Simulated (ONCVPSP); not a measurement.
## Lu (Z = 71): excitation energies, all-electron against ONCV

```json
{"Element": "Lu (Z = 71)", "Generator": "ONCVPSP 4.0.1", "Type": "optimised norm-conserving Vanderbilt (ONCV)", "Functional": "PBEsol", "Relativity": "scalar-relativistic", "Frozen core": "[Kr] 4d10", "Valence charge": "25", "Reference configuration": "4f14 5s2 5p6 5d1 6s2", "Partial waves": "5s+6s: rc 2.10 bohr, ncon 3, nbas 7, qcut 4.5 1/bohr, 2 projectors; 5p: rc 1.40 bohr, ncon 4, nbas 7, qcut 5.6 1/bohr, 2 projectors, debl 3.5 Ha; 5d: rc 3.10 bohr, ncon 4, nbas 9, qcut 6.1 1/bohr, 2 projectors, debl 3.5 Ha; 4f: rc 1.25 bohr, ncon 4, nbas 9, qcut 12.7 1/bohr, local", "Local potential": "the f channel", "Core correction": "polynomial model core, fcfact 0.65"}
```

Energies are relative to the spin-unpolarised reference configuration 4f14 5s2 5p6 5d1 6s2; without spin polarisation the order of configurations can differ from experiment. Not all tests gave a result: 1 of 4 tests not solved or not reliable.

| valence configuration | charge | ΔE all-electron (eV) | error AE − PS (meV) |
| --- | --- | --- | --- |
| 4f14 5s2 5p6 5d1 6s1 | +1 | 7.390 | -2.6 |
| 4f14 5s2 5p6 5d1 6s0 | +2 | 20.612 | -12 |
| 4f14 5s2 5p6 5d1.5 6s1.5 | 0 | 1.481 | -3.0 |

Levels in the configuration 4f14 5s2 5p6 5d1 6s0:

```
level  all-electron (eV)  pseudo (eV)
   4f            -24.335      -24.465
   5s            -75.805      -75.870
   5p            -46.357      -46.353
   5d            -15.013      -15.004
```

Note: ghosts flagged at negative energy: s at -260.8 eV, p at -57.0 eV; GHOST(+) flagged for d at 265.9 eV. A true bound ghost makes a file unfit for plane-wave use.

Timing: the ONCVPSP run behind this took 8.2 s (wall time) on one thread (processor not recorded).
